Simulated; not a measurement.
Species: Lr LXXII. Configuration: [Ar] 3d10 4s2 4p2 (the NIST ground configuration). Method: scalar-relativistic Kohn-Sham, PBEsol, spin-polarised, spherical densities, finite nucleus; open shells are filled with parallel spins first (spin-orbit coupling, left out, can overturn this in heavy ions); Fermi nuclear charge, rms radius 5.95 fm (estimated from 0.836 A^(1/3) + 0.57 fm); computed with a radial shooting solver on a logarithmic mesh with Libxc functionals.

Normalised radial functions P(r) = r R(r), r in bohr:

```
   r/bohr * 3p down, o 3d down, + 4p down (the largest magnitude, 3.07, reaches the edge; | marks zero, & curves that meet)
0.0006953                             &
0.0008769                             &
 0.001115                             &
 0.001406                             &*
 0.001787                             &*
 0.002254                             o&
 0.002842                             o&
 0.003613                             o+*
 0.004557                             o +*
 0.005793                             o  +*
 0.007306                             o  +  *
 0.009213                             |o   +  *
  0.01171                             |o    +   *
  0.01477                             | o    +    *
  0.01878                             |  o     +     *
  0.02368                             |   o     +     *
  0.02986                             |      o +      *
  0.03796                             |      +   o *
  0.04788                             | +   *         o
  0.06086                        +*   |                    o
  0.07676              *   +          |                        o
   0.0968     *          +            |                          o
   0.1231  *                 +        |                        o
   0.1552      *                      | +                o
   0.1973               *             |           o  +
   0.2488                       *     |    o               +
   0.3138                           * | o              +
   0.3989                             &        +
    0.503                             &  +
   0.6395                             &+
   0.8064                             &
```

3p down: eigenvalue -10669.6 eV, 1 radial node at r = 0.0555 bohr, <r> = 0.128 bohr, 90 % of the charge inside 0.191 bohr. 3d down: eigenvalue -9491.7 eV, 0 radial nodes, <r> = 0.117 bohr, 90 % of the charge inside 0.179 bohr. 4p down (empty): eigenvalue -5442.4 eV, 2 radial nodes at r = 0.0515, 0.149 bohr, <r> = 0.256 bohr, 90 % of the charge inside 0.366 bohr.

Timing: the run behind this needed 0.17 s of wall time on one thread (processor not recorded).
